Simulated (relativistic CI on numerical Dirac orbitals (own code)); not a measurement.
One change at a time: Fr48+

Base calculation: Dirac-Coulomb-Breit CI, KLI orbitals optimised for each configuration, model QED, unscaled Slater integrals.

CI space (outside the closed core [Ar] 3d10): 4s²4p⁶4d³, 4s²4p⁶4d²4f, 4s²4p⁵4d⁴, 4s4p⁶4d⁴, 4s4p⁶4d³4f, 4s²4p⁶4d²5s, 4s²4p⁶4d4f5s, 4s²4p⁶4d²5p, 4s²4p⁶4d²5d, 4s²4p⁵4d³5s, 4s²4p⁶4d4f², 4s²4p⁶4f³, 4s4p⁶4d4f³, 4s²4p⁶4f²5s, 4s²4p⁶4f²5p, 4s²4p⁶4d5s², 4s²4p⁶4f5s², 4s4p⁶4d4f5s², 4s²4p⁶5s²5p. Double excitations out of closed p, d and f shells are left out; levels of such configurations are missing from the list, as are those of other unlisted configurations, and high levels can miss mixing partners. These lack a partner that the ground configuration has and come out too high: 4s²4p⁶4d²5d, 4s²4p⁵4d³5s.

Variants: (1) one mean potential for all configurations; (2) only the first configuration. Shifts of the energy above 4s²4p⁶4d³ ⁴F3/2, in cm⁻¹, for the lowest level and the first level of each name with at least 55 % of one term (blank where a level changes its place among those of its configuration and J or its character, or is not in the variant):

| Level | Base | Δ(1) | Δ(2) |
| --- | --- | --- | --- |
| 4s²4p⁶4d³ ⁴F3/2 | 0 | 0 | 0 |
| 4s²4p⁶4d³ ⁴F5/2 | 318697 | +15 | -2138 |
| 4s²4p⁶4d³ ⁴P1/2 | 363667 | +19 | +1267 |
| 4s²4p⁶4d³ ⁴F7/2 | 673852 | +31 | -2757 |
| 4s²4p⁶4d³ ²P1/2 | 722989 | +37 | +1366 |
| 4s²4p⁶4d³ ²H11/2 | 737928 | +28 | -4609 |
| 4s²4p⁶4d³ ²F7/2 | 769256 | +35 | +838 |
| 4s²4p⁶4d³ ²D3/2 | 847408 | +48 | +5930 |

At this charge energies of transitions that change n are usually good to better than 1 %, and those within a shell (Δn = 0) to a few per cent.

Ionisation energy from the two ground configurations alone: base 2631.63 eV. The NIST ASD value (theoretical) is 2631 eV.

LS names give the leading component of a level, which can be under half, so a name can repeat, a term be missing and a line seem to break the LS rules.

Time and hardware: 3 timed runs behind this needed 0.05 to 1.2 s of wall time each, on one thread of Intel Xeon 6975P-C (Granite Rapids). The hosts were shared with other jobs.
